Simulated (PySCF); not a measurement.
C2H4, charge -1, doublet, geometry from GFN2-xTB (a state made from the parent by changing its charge; the spin is typed, not shown lowest).

Input for PySCF:
```python
from pyscf import gto, scf, dft, solvent

mol = gto.Mole()
mol.atom = '''
    C    -0.68706421   -0.08481639    0.22511351
    C     0.68706421    0.08481639   -0.22511351
    H    -1.32408465    0.80871068    0.08997234
    H    -1.19518054   -0.97530412   -0.18876836
    H     1.32408465   -0.80871068   -0.08997234
    H     1.19518054    0.97530412    0.18876836
'''
mol.basis = '6-31+g*'
mol.charge = -1
mol.spin = 1
mol.verbose = 4
mol.build()

mf = dft.UKS(mol)
mf.xc = 'm062x'
mf = mf.PCM()
mf.with_solvent.method = 'SS(V)PE'
mf.with_solvent.eps = 19.264
mf.kernel()
```

**Question.** What does this run give for the Mulliken (on the basis functions themselves) charges in atom order, <S^2>, HOMO energy, number of basis functions?

**Answer.** 
The Mulliken (on the basis functions themselves) charges in atom order is C1 -0.76, C2 -0.76, H3 0.13, H4 0.13, H5 0.13, H6 0.13, the <S^2> comes out as 0.754 and the HOMO energy is -3.01 eV. The number of basis functions is 44.

These values belong to the state on which the SCF converged, which isn't shown to be the lowest.
